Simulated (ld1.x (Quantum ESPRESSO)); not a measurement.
LDA (PZ) ultrasoft dataset for W (Z = 74), non-relativistic all-electron reference.

| Property | Result |
| --- | --- |
| Element | tungsten |
| Generator | ld1.x (Quantum ESPRESSO) 7.5 |
| Type | ultrasoft |
| Functional | LDA (PZ) |
| Relativity | non-relativistic |
| Frozen core | [Kr] 4d10 4f14 |
| Valence charge | 14 |
| Reference configuration | 5s2 5p6 5d4 6s0.5 6p0 (charge +1.5) |
| Partial waves | 5s (bound): rcut 1.48, rcutus 1.70 bohr; 6s (bound): rcut 1.48, rcutus 1.70 bohr; 5p (bound): rcut 1.74, rcutus 2.22 bohr; 6p (bound, empty): rcut 1.74, rcutus 2.22 bohr; 5d (bound): rcut 1.74, rcutus 2.22 bohr; 5d channel at -0.35 Ry: rcut 1.74, rcutus 2.22 bohr |
| Local potential | all-electron potential smoothed inside 2.00 bohr (lloc = -2) |
| Core correction | none |
| Augmentation charge | built from norm-conserving waves at rcut, not smoothed further |

All-electron outer shells of the reference configuration (LDA (PZ), non-relativistic, ld1.x):

```csv
shell,level (eV),outermost node (bohr),outermost maximum (bohr)
5s,-76.33,0.58,1.05
4f,-53.34,–,0.42
5p,-52.06,0.59,1.13
5d,-16.81,0.63,1.47
6s,-14.21,1.40,2.74
6p,-9.72,1.57,3.31
```

Task: Is the overlap operator S = 1 + Σ q|β⟩⟨β| positive definite (Bessel basis up to 400 Ry)?

Result: Yes: its lowest eigenvalue is 0.11 (p channel).

Its largest configuration-test error is -1831 meV (5s2 5p6 5d4 6s2 6p0), which is poor. Test run stopped at test 3 of 9 (negative rho).

A Bessel basis up to 400 Ry misses an occupied level by 1.06 Ry, so cutoffs and ghosts were not judged. The potential misses its own reference levels by up to 1.8 eV, so it is not fit for use.

The run behind this took 1.8 s on one thread (processor not recorded).
